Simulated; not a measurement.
The numbers below are computed, except where a source is named.
Ionisation of the fermium ion Fm+, [Rn] 5f12 7s1, to Fm2+, [Rn] 5f12, under several functionals. Scalar-relativistic Kohn-Sham, spin-polarised, spherical densities, finite nucleus; open shells are filled with parallel spins first (spin-orbit coupling, left out, can overturn this in heavy ions); a radial shooting solver on a logarithmic mesh with Libxc functionals. Known Delta-SCF values: exchange-only PBE 12.475 eV; exchange-only r2SCAN 11.890 eV; BP86 12.897 eV. What does RPBE give, and what is its highest occupied eigenvalue?

Answer. 12.714 eV by Delta-SCF; the 7s eigenvalue is -9.784 eV. NIST: 12.4 eV (semi-empirical).

Run times: 20 timed runs behind this took 0.31 to 0.35 s of wall time each (median 0.33 s), on one thread (processor not recorded).
